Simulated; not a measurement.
C₂H₈N₂Si, SMILES `CN(C)[Si]N`, relaxed with RKS PBE-D4/def2-SVP from a rough embedded geometry. The force threshold is 0.03 eV/Å; the program also tests the step.

Total charge 0; spin multiplicity 1.

Start:

```xyz
13

C    -0.644   -0.556    1.103
N    -0.666    0.175   -0.094
C    -0.355   -0.736   -1.172
Si   -0.307    1.892   -0.199
N     1.308    1.890    0.061
H     0.384   -0.847    1.473
H    -1.077    0.008    1.968
H    -1.200   -1.481    1.081
H    -0.519   -0.314   -2.183
H     0.734   -1.039   -1.189
H    -0.939   -1.671   -1.163
H     1.554    1.394    0.921
H     1.728    1.283   -0.607
```

```csv
step,energy (eV),largest force (eV/Å),largest move (Å)
1,-13043.4035,3.689,0.000
2,-13043.9804,1.941,0.195
3,-13044.2016,0.881,0.195
4,-13044.3797,0.921,0.195
5,-13044.6240,1.086,0.196
6,-13044.8520,0.914,0.195
7,-13045.0437,0.796,0.200
8,-13045.2085,1.094,0.195
9,-13045.3683,0.866,0.195
10,-13045.5172,0.679,0.200
11,-13045.6340,0.452,0.200
12,-13045.6970,0.311,0.200
13,-13045.7127,0.295,0.200
14,-13045.7338,0.298,0.200
15,-13045.7340,0.362,0.097
16,-13045.7425,0.074,0.032
17,-13045.7428,0.091,0.014
18,-13045.7432,0.010,0.017
```

End:

```xyz
13

C    -0.249   -0.624    0.998
N    -0.173   -0.139   -0.365
C    -0.693   -1.077   -1.343
Si    0.491    1.384   -0.962
N     1.158    2.073    0.496
H     0.476   -1.447    1.203
H    -0.058    0.190    1.725
H    -1.266   -1.024    1.222
H    -0.626   -0.639   -2.361
H    -0.124   -2.037   -1.350
H    -1.762   -1.330   -1.147
H     1.256    1.663    1.430
H     1.571    3.007    0.455
```

It took 27 s on 4 threads of an Arm Neoverse V1 on a shared host, with 0.16 GiB of host memory at the peak.
